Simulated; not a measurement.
Molecular dynamics of CH5Cl2In

input.yaml

```yaml
crystal:
  periodic: [false, false, false]
  atoms:
    - { symbol: In, position_ang: [-0.091669, -0.380876, 0.027103] }
    - { symbol: C, position_ang: [-0.050788, -0.055637, 2.372702] }
    - { symbol: H, position_ang: [-1.030253, 0.423018, 2.566458] }
    - { symbol: H, position_ang: [0.091056, -0.830879, 3.163104] }
    - { symbol: H, position_ang: [0.786347, 0.661687, 2.486564] }
    - { symbol: Cl, position_ang: [1.885652, 0.328971, -1.023053] }
    - { symbol: Cl, position_ang: [-2.23202, -0.067766, -0.887526] }
    - { symbol: H, position_ang: [0.110773, -2.172682, 0.819256] }
    - { symbol: H, position_ang: [0.058704, -1.373133, 1.604992] }
basis:
  gaussian: { orbitals: def2-SVP }
hamiltonian:
  xc: pbe
  dispersion: d4
md:
  timestep: 0.5
  n_steps: 200
  ensemble: nve
  temperature: 100.0
  initial_velocities: maxwell_boltzmann
  seed: 11203
```

Launched with:

```bash
$ dft run input.yaml --threads 2 --pin off --max-ram 3072MiB --backend cpu --events-out ev --progress --plain --runs-dir out
```

It starts at the highest image of a converged band. Of that band: Neighbouring images differ by up to 1.8 eV, so the band resolves the path poorly. A vibrational analysis at the climbing image gives one clearly imaginary mode, 1673i cm⁻¹: a first-order saddle point.

Output, in part (step lines, the closing report, with atoms numbered from 0):

```
md step     0: t =     0.00 fs  T =   100.0 K  F+E_penalty+E_count = -31317.29502884 eV  E_kin = 0.090482 eV  conserved = -31317.20454684 eV  (26 SCF iters)
md step     1: t =     0.50 fs  T =    97.4 K  F+E_penalty+E_count = -31317.29261190 eV  E_kin = 0.088127 eV  conserved = -31317.20448457 eV  (29 SCF iters)
md step     2: t =     1.00 fs  T =    89.7 K  F+E_penalty+E_count = -31317.28554778 eV  E_kin = 0.081194 eV  conserved = -31317.20435371 eV  (29 SCF iters)
md step     3: t =     1.50 fs  T =    79.2 K  F+E_penalty+E_count = -31317.27582945 eV  E_kin = 0.071633 eV  conserved = -31317.20419630 eV  (29 SCF iters)
md step     4: t =     2.00 fs  T =    68.4 K  F+E_penalty+E_count = -31317.26590601 eV  E_kin = 0.061855 eV  conserved = -31317.20405057 eV  (30 SCF iters)
md step     5: t =     2.50 fs  T =    59.8 K  F+E_penalty+E_count = -31317.25807237 eV  E_kin = 0.054128 eV  conserved = -31317.20394412 eV  (29 SCF iters)
md step     6: t =     3.00 fs  T =    55.4 K  F+E_penalty+E_count = -31317.25401685 eV  E_kin = 0.050124 eV  conserved = -31317.20389235 eV  (30 SCF iters)
md step     7: t =     3.50 fs  T =    56.0 K  F+E_penalty+E_count = -31317.25456442 eV  E_kin = 0.050666 eV  conserved = -31317.20389884 eV  (30 SCF iters)
[... lines left out ...]
Total energy: -31319.19812057 eV, -1150.9593020162 hartree
Atom 0 at    -0.081094    -0.673970    -0.322354 Å, force    -0.007423     0.081158     0.372452 eV/Å
Atom 1 at     0.040279     0.493111     4.339591 Å, force    -0.938903    -0.229528    -0.255126 eV/Å
Atom 2 at    -0.917120    -0.068745     4.748684 Å, force     1.624096     1.030725    -0.502493 eV/Å
Atom 3 at     0.098360     0.196726     3.212118 Å, force     0.003002     0.658515     1.466250 eV/Å
Atom 4 at     0.977931     0.077178     4.856796 Å, force    -1.034524     0.630978    -0.457063 eV/Å
Atom 5 at     1.784531     0.666682    -0.874974 Å, force    -0.085616    -0.025469    -0.094719 eV/Å
Atom 6 at    -2.199866     0.270646    -0.777952 Å, force     0.095266    -0.014695    -0.096399 eV/Å
Atom 7 at     0.085019    -2.090380     0.649229 Å, force    -0.001957    -0.024472    -0.139994 eV/Å
Atom 8 at    -0.091785     1.661552     4.480963 Å, force     0.346058    -2.107213    -0.292909 eV/Å
Dipole moment:     0.048336    -0.437219     0.175684 e Å
```

The steps, from the saved trajectory:

| time (fs) | T (K) | potential energy less start (eV) | conserved less start (meV/atom) |
| --- | --- | --- | --- |
| 0 | 100 | 0.000 | 0.00 |
| 3 | 55 | 0.041 | 0.07 |
| 6 | 110 | -0.009 | 0.05 |
| 9 | 390 | -0.261 | 0.18 |
| 12 | 969 | -0.794 | -0.83 |
| 15 | 1178 | -0.983 | -0.78 |
| 18 | 1128 | -0.929 | 0.12 |
| 21 | 1295 | -1.081 | 0.04 |
| 24 | 1669 | -1.426 | -0.66 |
| 27 | 1625 | -1.385 | -0.65 |
| 30 | 1317 | -1.100 | 0.12 |
| 33 | 1527 | -1.292 | -0.03 |
| 36 | 1589 | -1.349 | -0.17 |
| 39 | 1984 | -1.711 | -0.68 |
| 42 | 1722 | -1.467 | 0.03 |
| 45 | 1890 | -1.621 | -0.13 |
| 48 | 1711 | -1.454 | 0.36 |
| 51 | 2137 | -1.846 | -0.36 |
| 54 | 1992 | -1.712 | -0.06 |
| 57 | 2138 | -1.847 | -0.31 |
| 60 | 1978 | -1.699 | 0.11 |
| 63 | 1968 | -1.690 | -0.03 |
| 66 | 1680 | -1.430 | -0.03 |
| 69 | 1767 | -1.511 | -0.37 |
| 72 | 1755 | -1.500 | -0.29 |
| 75 | 1729 | -1.475 | -0.13 |
| 78 | 1563 | -1.324 | 0.02 |
| 81 | 1693 | -1.443 | -0.16 |
| 84 | 1822 | -1.562 | -0.45 |
| 87 | 1753 | -1.499 | -0.32 |
| 90 | 1717 | -1.463 | 0.03 |
| 93 | 1977 | -1.700 | -0.16 |
| 96 | 1944 | -1.668 | 0.11 |
| 99 | 2303 | -1.998 | -0.47 |

All steps were run. The conserved energy stayed within 0.95 meV per atom of its start (net change -0.22 meV per atom), so the integration is sound. The kinetic energy rose, since the run started high on the potential surface and went downhill. It ends in pieces (CH4 + Cl2HIn), so much of that is their flight and rotation, not heat. A run of 0.1 ps of so small a system gives no equilibrium averages. The orbitals stay closed-shell, which can raise the energy where a bond breaks towards radicals; this wasn't checked here.

Between its relaxed ends the band would form In1–H8, C2–H9 and break In1–C2, H8–H9. These pairs go: In1–H8 1.97 → 1.73 Å, C2–H9 1.53 → 1.18 Å, In1–C2 2.37 → 4.81 Å, H8–H9 1.12 → 5.37 Å. In the last frame they stand as after the step (other bonds may differ from the relaxed reactants and products). Also parted: In1–H9 1.87 → 5.34 Å. It ends as CH4 + Cl2HIn. Pairs count as bonded within 1.25 times the sum of covalent radii (0.12 Å more for H–H).

Last frame:

```xyz
9
Properties=species:S:1:pos:R:3
In -0.081 -0.674 -0.322
C 0.040 0.493 4.340
H -0.917 -0.069 4.749
H 0.098 0.197 3.212
H 0.978 0.077 4.857
Cl 1.784 0.667 -0.875
Cl -2.200 0.271 -0.778
H 0.085 -2.090 0.649
H -0.092 1.662 4.481
```

The run took 6.1 min on 2 threads of Arm Neoverse V1, with other jobs on the host, peak memory 0.14 GiB.
